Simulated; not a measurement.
# Nudged elastic band run: CH6ClInSi

Input file:

```yaml
crystal:
  periodic: [false, false, false]
  atoms:
    - { symbol: In, position_ang: [-0.558292, 0.134056, -0.122089] }
    - { symbol: Si, position_ang: [1.299105, 1.544392, 0.9666] }
    - { symbol: C, position_ang: [-0.758379, -1.860523, -0.90427] }
    - { symbol: H, position_ang: [0.205423, -2.386056, -0.931592] }
    - { symbol: Cl, position_ang: [-2.605453, 1.333152, -0.345774] }
    - { symbol: H, position_ang: [0.754833, 2.806322, 1.553199] }
    - { symbol: H, position_ang: [2.321462, 1.888084, -0.072267] }
    - { symbol: H, position_ang: [1.980856, 0.758506, 2.044285] }
    - { symbol: H, position_ang: [-1.177655, -1.798262, -1.918625] }
    - { symbol: H, position_ang: [-1.461801, -2.419572, -0.269465] }
basis:
  gaussian: { orbitals: def2-SVP }
hamiltonian:
  xc: pbe0
  dispersion: d4
neb:
  order_check: false
  images: 5
  f_tol: 0.03
  max_iterations: 60
  final_atoms:
    - { symbol: In, position_ang: [-2.10195711, 0.41197828, -0.79749452] }
    - { symbol: Si, position_ang: [1.70132359, 0.43049758, 0.8745182] }
    - { symbol: C, position_ang: [-1.24774011, -1.42750634, -0.97904853] }
    - { symbol: H, position_ang: [1.71616125, -1.04771148, 0.67817822] }
    - { symbol: Cl, position_ang: [-3.84416319, 1.94665005, -1.08180318] }
    - { symbol: H, position_ang: [0.53601551, 0.81195258, 1.7274903] }
    - { symbol: H, position_ang: [1.59516952, 1.11652256, -0.44743428] }
    - { symbol: H, position_ang: [2.96176805, 0.86145485, 1.55140381] }
    - { symbol: H, position_ang: [-0.31534259, -1.31487363, -1.56220365] }
    - { symbol: H, position_ang: [-1.0011359, -1.78886545, 0.03639564] }
  initial_path:
    images:
      - { positions_ang: [[-0.558292, 0.134056, -0.122089], [1.299105, 1.544392, 0.9666], [-0.758379, -1.860523, -0.90427], [0.205423, -2.386056, -0.931592], [-2.605453, 1.333152, -0.345774], [0.754833, 2.806322, 1.553199], [2.321462, 1.888084, -0.072267], [1.980856, 0.758506, 2.044285], [-1.177655, -1.798262, -1.918625], [-1.461801, -2.419572, -0.269465]] }
      - { positions_ang: [[-0.94427378, 0.25482803, 0.0375567], [1.26620373, 1.30553075, 0.88593685], [-0.7042558, -1.71764897, -0.79299215], [0.29918409, -1.81723574, -0.66672696], [-2.81783188, 1.41982327, -0.6054621], [0.84324496, 2.55806018, 1.53781075], [2.15870363, 1.65890199, -0.22949596], [1.98188657, 0.47488504, 1.88075227], [-0.94613599, -1.71813284, -1.82931527], [-1.13662655, -2.41891271, -0.21806214]] }
      - { positions_ang: [[-1.33025556, 0.37560006, 0.19720241], [1.23330246, 1.0666695, 0.80527369], [-0.6501326, -1.57477494, -0.68171429], [0.39294518, -1.24841548, -0.40186191], [-3.03021075, 1.50649454, -0.86515021], [0.93165693, 2.30979836, 1.52242251], [1.99594525, 1.42971997, -0.38672491], [1.98291715, 0.19126408, 1.71721954], [-0.71461697, -1.63800369, -1.74000554], [-0.81145209, -2.41825341, -0.16665928]] }
      - { positions_ang: [[-1.71623734, 0.49637209, 0.35684811], [1.2004012, 0.82780825, 0.72461054], [-0.5960094, -1.43190091, -0.57043644], [0.48670627, -0.67959522, -0.13699687], [-3.24258963, 1.59316581, -1.12483831], [1.02006889, 2.06153654, 1.50703426], [1.83318688, 1.20053796, -0.54395387], [1.98394772, -0.09235688, 1.5536868], [-0.48309796, -1.55787453, -1.65069581], [-0.48627764, -2.41759412, -0.11525642]] }
      - { positions_ang: [[-1.84481059, 0.46824082, -0.02793277], [1.36737533, 0.69537136, 0.77457976], [-0.81325297, -1.43043605, -0.70664047], [0.8965246, -0.80230064, 0.13472816], [-3.44311415, 1.71099389, -1.11049327], [0.85871776, 1.64500855, 1.58051961], [1.75384776, 1.17253283, -0.51178067], [2.30988783, 0.22558036, 1.55292581], [-0.42717951, -1.47687423, -1.62119842], [-0.65789706, -2.20801789, -0.06470573]] }
      - { positions_ang: [[-1.97338385, 0.44010955, -0.41271364], [1.53434946, 0.56293447, 0.82454898], [-1.03049654, -1.4289712, -0.8428445], [1.30634292, -0.92500606, 0.40645319], [-3.64363867, 1.82882197, -1.09614823], [0.69736663, 1.22848056, 1.65400495], [1.67450864, 1.14452769, -0.47960748], [2.63582794, 0.54351761, 1.55216481], [-0.37126105, -1.39587393, -1.59170103], [-0.82951648, -1.99844167, -0.01415505]] }
      - { positions_ang: [[-2.10195711, 0.41197828, -0.79749452], [1.70132359, 0.43049758, 0.8745182], [-1.24774011, -1.42750634, -0.97904853], [1.71616125, -1.04771148, 0.67817822], [-3.84416319, 1.94665005, -1.08180318], [0.53601551, 0.81195258, 1.7274903], [1.59516952, 1.11652256, -0.44743428], [2.96176805, 0.86145485, 1.55140381], [-0.31534259, -1.31487363, -1.56220365], [-1.0011359, -1.78886545, 0.03639564]] }
```

Run as:

```bash
$ dft run input.yaml --threads 2 --pin off --max-ram 3072MiB --backend cpu --events-out ev --progress --plain --runs-dir out
```

Output, in part (warnings, iteration lines):

```
NEB end point (image 0): max|allowed force component| = 2.651e-2 eV/Å (the criterion of neb.relax_end_points is 1.000e-2)
NEB end point (image 6): max|allowed force component| = 1.906e-2 eV/Å (the criterion of neb.relax_end_points is 1.000e-2)
NEB iter   1: max|band force component| = 4.928e0 eV/Å  barrier→ = 6.6521 eV  barrier← = 3.5774 eV  Δτ_max = 0.2000 Å  (198 SCF iters)
NEB iter   2: max|band force component| = 2.500e0 eV/Å  barrier→ = 5.1113 eV  barrier← = 2.0366 eV  Δτ_max = 0.2000 Å  (156 SCF iters)
NEB iter   3: max|band force component| = 1.894e0 eV/Å  barrier→ = 4.3085 eV  barrier← = 1.2337 eV  Δτ_max = 0.1997 Å  (147 SCF iters)
NEB iter   4: max|band force component| = 6.176e-1 eV/Å  barrier→ = 3.8830 eV  barrier← = 0.8082 eV  Δτ_max = 0.1996 Å  (148 SCF iters)
NEB iter   5: max|band force component| = 5.468e-1 eV/Å  barrier→ = 3.6182 eV  barrier← = 0.5434 eV  Δτ_max = 0.1969 Å  (149 SCF iters)
NEB iter   6: max|band force component| = 4.373e-1 eV/Å  barrier→ = 3.4221 eV  barrier← = 0.3474 eV  CI = image 4  Δτ_max = 0.1980 Å  (149 SCF iters)
NEB iter   7: max|band force component| = 6.597e-1 eV/Å  barrier→ = 3.5030 eV  barrier← = 0.4282 eV  CI = image 4  Δτ_max = 0.1009 Å  (149 SCF iters)
NEB iter   8: max|band force component| = 7.847e-1 eV/Å  barrier→ = 3.4941 eV  barrier← = 0.4193 eV  CI = image 4  Δτ_max = 0.1970 Å  (150 SCF iters)
NEB iter   9: max|band force component| = 1.072e0 eV/Å  barrier→ = 3.4930 eV  barrier← = 0.4182 eV  CI = image 4  Δτ_max = 0.1981 Å  (146 SCF iters)
NEB iter  10: max|band force component| = 1.471e0 eV/Å  barrier→ = 3.5486 eV  barrier← = 0.4739 eV  CI = image 4  Δτ_max = 0.1958 Å  (146 SCF iters)
NEB iter  11: max|band force component| = 1.764e0 eV/Å  barrier→ = 3.6729 eV  barrier← = 0.5981 eV  CI = image 4  Δτ_max = 0.1987 Å  (141 SCF iters)
NEB iter  12: max|band force component| = 1.824e0 eV/Å  barrier→ = 3.8119 eV  barrier← = 0.7371 eV  CI = image 4  Δτ_max = 0.2000 Å  (148 SCF iters)
NEB iter  13: max|band force component| = 1.641e0 eV/Å  barrier→ = 3.9926 eV  barrier← = 0.9179 eV  CI = image 4  Δτ_max = 0.1956 Å  (150 SCF iters)
NEB iter  14: max|band force component| = 1.288e0 eV/Å  barrier→ = 4.1799 eV  barrier← = 1.1051 eV  CI = image 4  Δτ_max = 0.1974 Å  (151 SCF iters)
NEB iter  15: max|band force component| = 9.310e-1 eV/Å  barrier→ = 4.2972 eV  barrier← = 1.2224 eV  CI = image 4  Δτ_max = 0.2000 Å  (148 SCF iters)
NEB iter  16: max|band force component| = 1.019e0 eV/Å  barrier→ = 4.4697 eV  barrier← = 1.3950 eV  CI = image 4  Δτ_max = 0.1967 Å  (154 SCF iters)
NEB iter  17: max|band force component| = 1.104e0 eV/Å  barrier→ = 4.2298 eV  barrier← = 1.1550 eV  CI = image 4  Δτ_max = 0.1002 Å  (166 SCF iters)
NEB iter  18: max|band force component| = 2.870e0 eV/Å  barrier→ = 4.0114 eV  barrier← = 0.9367 eV  CI = image 4  Δτ_max = 0.0499 Å  (165 SCF iters)
NEB iter  19: max|band force component| = 2.783e0 eV/Å  barrier→ = 4.0242 eV  barrier← = 0.9495 eV  CI = image 4  Δτ_max = 0.0995 Å  (146 SCF iters)
NEB iter  20: max|band force component| = 2.656e0 eV/Å  barrier→ = 4.0901 eV  barrier← = 1.0153 eV  CI = image 4  Δτ_max = 0.1996 Å  (150 SCF iters)
NEB iter  21: max|band force component| = 2.406e0 eV/Å  barrier→ = 4.2461 eV  barrier← = 1.1713 eV  CI = image 4  Δτ_max = 0.1997 Å  (151 SCF iters)
NEB iter  22: max|band force component| = 2.487e0 eV/Å  barrier→ = 4.5255 eV  barrier← = 1.4507 eV  CI = image 4  Δτ_max = 0.2000 Å  (147 SCF iters)
NEB iter  23: max|band force component| = 2.326e0 eV/Å  barrier→ = 4.6824 eV  barrier← = 1.6076 eV  CI = image 4  Δτ_max = 0.1982 Å  (152 SCF iters)
NEB iter  24: max|band force component| = 1.621e0 eV/Å  barrier→ = 4.4748 eV  barrier← = 1.4000 eV  CI = image 4  Δτ_max = 0.1964 Å  (150 SCF iters)
NEB iter  25: max|band force component| = 8.197e-1 eV/Å  barrier→ = 4.2002 eV  barrier← = 1.1255 eV  CI = image 4  Δτ_max = 0.1939 Å  (149 SCF iters)
NEB iter  26: max|band force component| = 6.639e-1 eV/Å  barrier→ = 3.9734 eV  barrier← = 0.8987 eV  CI = image 4  Δτ_max = 0.2000 Å  (147 SCF iters)
NEB iter  27: max|band force component| = 6.928e-1 eV/Å  barrier→ = 3.8653 eV  barrier← = 0.7905 eV  CI = image 4  Δτ_max = 0.1941 Å  (146 SCF iters)
NEB iter  28: max|band force component| = 5.642e-1 eV/Å  barrier→ = 3.7041 eV  barrier← = 0.6294 eV  CI = image 4  Δτ_max = 0.1968 Å  (147 SCF iters)
NEB iter  29: max|band force component| = 5.795e-1 eV/Å  barrier→ = 3.5938 eV  barrier← = 0.5190 eV  CI = image 4  Δτ_max = 0.1974 Å  (149 SCF iters)
NEB iter  30: max|band force component| = 6.400e-1 eV/Å  barrier→ = 3.4566 eV  barrier← = 0.3819 eV  CI = image 4  Δτ_max = 0.1976 Å  (149 SCF iters)
NEB iter  31: max|band force component| = 6.122e-1 eV/Å  barrier→ = 3.3403 eV  barrier← = 0.2656 eV  CI = image 4  Δτ_max = 0.2000 Å  (148 SCF iters)
NEB iter  32: max|band force component| = 1.195e0 eV/Å  barrier→ = 3.1445 eV  barrier← = 0.0697 eV  CI = image 5  Δτ_max = 0.2000 Å  (149 SCF iters)
NEB iter  33: max|band force component| = 8.553e-1 eV/Å  barrier→ = 3.1979 eV  barrier← = 0.1232 eV  CI = image 3  Δτ_max = 0.2000 Å  (153 SCF iters)
NEB iter  34: max|band force component| = 9.512e-1 eV/Å  barrier→ = 3.1956 eV  barrier← = 0.1209 eV  CI = image 4  Δτ_max = 0.1004 Å  (152 SCF iters)
NEB iter  35: max|band force component| = 5.880e-1 eV/Å  barrier→ = 3.1913 eV  barrier← = 0.1165 eV  CI = image 4  Δτ_max = 0.1978 Å  (150 SCF iters)
NEB iter  36: max|band force component| = 5.570e-1 eV/Å  barrier→ = 3.2476 eV  barrier← = 0.1728 eV  CI = image 3  Δτ_max = 0.2000 Å  (153 SCF iters)
NEB iter  37: max|band force component| = 1.048e0 eV/Å  barrier→ = 3.5449 eV  barrier← = 0.4701 eV  CI = image 3  Δτ_max = 0.0996 Å  (153 SCF iters)
NEB iter  38: max|band force component| = 1.129e0 eV/Å  barrier→ = 3.5525 eV  barrier← = 0.4778 eV  CI = image 3  Δτ_max = 0.1005 Å  (150 SCF iters)
NEB iter  39: max|band force component| = 8.721e-1 eV/Å  barrier→ = 3.4369 eV  barrier← = 0.3621 eV  CI = image 3  Δτ_max = 0.1899 Å  (150 SCF iters)
NEB iter  40: max|band force component| = 8.019e-1 eV/Å  barrier→ = 3.3249 eV  barrier← = 0.2501 eV  CI = image 3  Δτ_max = 0.2000 Å  (147 SCF iters)
NEB iter  41: max|band force component| = 5.763e-1 eV/Å  barrier→ = 3.2020 eV  barrier← = 0.1272 eV  CI = image 3  Δτ_max = 0.1961 Å  (145 SCF iters)
NEB iter  42: max|band force component| = 6.641e-1 eV/Å  barrier→ = 3.1415 eV  barrier← = 0.0668 eV  CI = image 4  Δτ_max = 0.2000 Å  (149 SCF iters)
NEB iter  43: max|band force component| = 1.086e0 eV/Å  barrier→ = 3.1915 eV  barrier← = 0.1168 eV  CI = image 4  Δτ_max = 0.0987 Å  (151 SCF iters)
NEB iter  44: max|band force component| = 1.175e0 eV/Å  barrier→ = 3.1873 eV  barrier← = 0.1126 eV  CI = image 4  Δτ_max = 0.0995 Å  (144 SCF iters)
NEB iter  45: max|band force component| = 1.557e0 eV/Å  barrier→ = 3.1829 eV  barrier← = 0.1081 eV  CI = image 4  Δτ_max = 0.0999 Å  (149 SCF iters)
NEB iter  46: max|band force component| = 2.252e0 eV/Å  barrier→ = 3.1781 eV  barrier← = 0.1033 eV  CI = image 4  Δτ_max = 0.2000 Å  (147 SCF iters)
NEB iter  47: max|band force component| = 3.815e0 eV/Å  barrier→ = 3.1714 eV  barrier← = 0.0967 eV  CI = image 4  Δτ_max = 0.1916 Å  (146 SCF iters)
NEB iter  48: max|band force component| = 2.322e0 eV/Å  barrier→ = 3.1673 eV  barrier← = 0.0925 eV  CI = image 4  Δτ_max = 0.1947 Å  (143 SCF iters)
NEB iter  49: max|band force component| = 1.590e0 eV/Å  barrier→ = 3.1642 eV  barrier← = 0.0894 eV  CI = image 4  Δτ_max = 0.1975 Å  (143 SCF iters)
NEB iter  50: max|band force component| = 4.157e-1 eV/Å  barrier→ = 3.1623 eV  barrier← = 0.0876 eV  CI = image 4  Δτ_max = 0.2000 Å  (148 SCF iters)
NEB iter  51: max|band force component| = 4.701e-1 eV/Å  barrier→ = 3.1615 eV  barrier← = 0.0867 eV  CI = image 4  Δτ_max = 0.1018 Å  (146 SCF iters)
NEB iter  52: max|band force component| = 2.935e-1 eV/Å  barrier→ = 3.1612 eV  barrier← = 0.0865 eV  CI = image 4  Δτ_max = 0.1021 Å  (149 SCF iters)
NEB iter  53: max|band force component| = 3.582e-1 eV/Å  barrier→ = 3.1612 eV  barrier← = 0.0865 eV  CI = image 4  Δτ_max = 0.0498 Å  (148 SCF iters)
NEB iter  54: max|band force component| = 3.771e-1 eV/Å  barrier→ = 3.1611 eV  barrier← = 0.0864 eV  CI = image 4  Δτ_max = 0.0250 Å  (148 SCF iters)
NEB iter  55: max|band force component| = 4.091e-1 eV/Å  barrier→ = 3.1611 eV  barrier← = 0.0864 eV  CI = image 4  Δτ_max = 0.0503 Å  (130 SCF iters)
NEB iter  56: max|band force component| = 5.607e-1 eV/Å  barrier→ = 3.1611 eV  barrier← = 0.0863 eV  CI = image 4  Δτ_max = 0.0992 Å  (125 SCF iters)
NEB iter  57: max|band force component| = 1.307e0 eV/Å  barrier→ = 3.1611 eV  barrier← = 0.0863 eV  CI = image 4  Δτ_max = 0.0796 Å  (131 SCF iters)
NEB iter  58: max|band force component| = 1.773e0 eV/Å  barrier→ = 3.1611 eV  barrier← = 0.0863 eV  CI = image 4  Δτ_max = 0.1833 Å  (130 SCF iters)
NEB iter  59: max|band force component| = 1.371e0 eV/Å  barrier→ = 3.1611 eV  barrier← = 0.0863 eV  CI = image 4  Δτ_max = 0.2000 Å  (130 SCF iters)
NEB iter  60: max|band force component| = 1.747e0 eV/Å  barrier→ = 3.1611 eV  barrier← = 0.0863 eV  CI = image 4  Δτ_max = 0.1969 Å  (125 SCF iters)
Error: NEB band did not converge after 60 iterations: max|band force component| = 1.75e0 eV/Å (threshold 3.0e-2); raise `neb.max_iterations` in a new run, which can start from the last band evaluated (`neb.initial_path`, with `crystal.atoms` and `neb.final_atoms` set to its first and last images), …
```

The run ended unconverged. The band didn't meet its force threshold, so its energies are provisional: the largest band force was still 1.75 eV/Å, and over the last iterations the top stayed at 3.16 eV. Neighbouring images lie up to 3.0 Å apart, so the band is torn or far too coarse. Inner images lie below an end point, which means an intermediate or an end that isn't the lowest structure nearby. The orbitals stay closed-shell, which can raise the energy where a bond breaks towards radicals; this wasn't checked here.

Final band (atoms are numbered from 1 in the order of the input):

| image | path coordinate (Å) | energy (eV) | In1–Si2 (Å) | C3–H4 (Å) | Si2–H4 (Å) |
| --- | --- | --- | --- | --- | --- |
| 0 | 0.00 | 0.00 | 2.57 | 1.10 | 4.50 |
| 1 | 2.82 | 0.49 | 2.58 | 1.10 | 3.26 |
| 2 | 5.65 | 1.00 | 3.19 | 1.07 | 2.34 |
| 3 | 8.65 | -0.70 | 5.25 | 1.10 | 2.48 |
| 4 | 11.66 | 3.16 | 5.24 | 1.79 | 1.54 |
| 5 | 13.86 | 3.13 | 5.05 | 3.14 | 1.49 |
| 6 | 16.06 | 3.07 | 4.15 | 3.42 | 1.49 |

The run took 16 min on 2 threads of Arm Neoverse V1 (shared host), peak memory 0.25 GiB.
